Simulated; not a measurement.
Polarisability of neutral lawrencium, [Rn] 5f14 7s2 7p1, at imaginary frequency. Calculated with a radial shooting solver on a logarithmic mesh with Libxc functionals: non-relativistic Kohn-Sham, LB94 model potential, spin-unpolarised, spherical densities, point nucleus; relativity is left out, which matters for an element this heavy. Response by self-consistent Sternheimer equations with the Hartree and adiabatic LDA kernel.

w (hartree)  alpha1(iw) (bohr^3)
0.00266                    173.5
0.0143                     171.2
0.0360                     159.4
0.0697                     131.8
0.118                      94.23
0.186                      59.58
0.280                      35.26
0.413                      20.71
0.605                      12.50
0.892                      7.756
1.35                       4.764
2.12                       2.742
3.59                       1.387
6.94                      0.5438
17.5                      0.1240

Static values: alpha1 = 173.6 bohr^3 (25.73 angstrom^3; uncoupled 284.1). C6 = 3023, triple-dipole C9 = 375600 atomic units. One-pole (London) frequency 4 C6 / (3 alpha1^2) = 0.134 hartree, against 0.170 for minus the highest occupied eigenvalue. Recommended static value: 320 bohr^3 (Schwerdtfeger and Nagle, 2023 table).

Beside tabulated values, note that spin-unpolarised runs miss the spin-polarisation part of the exchange energy of open shells.

Cost: the calculation behind this took 1.2 s (wall time) on one thread (processor not recorded).
